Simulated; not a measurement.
Species: In III. Configuration: [Kr] 4d10 5s1.

Calculated with a radial shooting solver on a logarithmic mesh with Libxc functionals: scalar-relativistic Kohn-Sham, SCAN, spin-polarised, spherical densities, finite nucleus; open shells are filled with parallel spins first (spin-orbit coupling, left out, can overturn this in heavy ions); meta-GGA in the generalised Kohn-Sham scheme; Fermi nuclear charge, rms radius 4.6156 fm.

Energy parts (hartree):
part                        energy
total                  -5881.81806
kinetic                 6130.69683
electron-nucleus      -14190.16501
Hartree                 2337.71668
exchange-correlation    -160.06656

Orbitals (lengths in bohr, moments of r in powers of bohr):
| orbital | occ. | eigenvalue (hartree) | <r^2> |
|---|---|---|---|
| 1s up | 1 | -1022.505 | 0.001195 |
| 1s down | 1 | -1022.503 | 0.001195 |
| 2s up | 1 | -154.2533 | 0.01945 |
| 2s down | 1 | -154.2530 | 0.01945 |
| 2p up | 3 | -138.3855 | 0.01537 |
| 2p down | 3 | -138.3847 | 0.01537 |
| 3s up | 1 | -30.05094 | 0.1383 |
| 3s down | 1 | -30.04997 | 0.1383 |
| 3p up | 3 | -24.80787 | 0.1395 |
| 3p down | 3 | -24.80662 | 0.1395 |
| 3d up | 5 | -16.70261 | 0.1250 |
| 3d down | 5 | -16.70150 | 0.1250 |
| 4s up | 1 | -5.18962 | 0.8172 |
| 4s down | 1 | -5.18832 | 0.8177 |
| 4p up | 3 | -3.62206 | 0.9742 |
| 4p down | 3 | -3.62117 | 0.9710 |
| 4d up | 5 | -1.36551 | 1.639 |
| 4d down | 5 | -1.35441 | 1.582 |
| 5s up | 1 | -0.90280 | 6.023 |

The highest occupied level is 5s up at -24.567 eV. The density falls to 0.001 e/bohr^3 at r = 3.54 bohr. Spin moment in Bohr magnetons: 1. Summed over all electrons, <r^2> = 32.10 bohr^2, which gives a Langevin (diamagnetic) susceptibility term of -25.4 x 10^-6 cm^3/mol. For comparison, the ionisation energy in NIST's Atomic Spectra Database is 28.044 eV (measured). In exact Kohn-Sham theory the highest level is minus the ionisation energy, but local and semilocal functionals leave it too shallow, through self-interaction and a potential that decays too fast; potentials with the right tail come closer. The spin density at the nucleus is 39.89 e/bohr^3 (1s 0.19, 2s 0.13, 3s 0.08, 4s 0.70, 5s 38.78).

Empty levels of this run are not shown, since the potential may be unsettled where no density lies.

The calculation behind this needed 0.31 s (wall time) on one thread (processor not recorded).
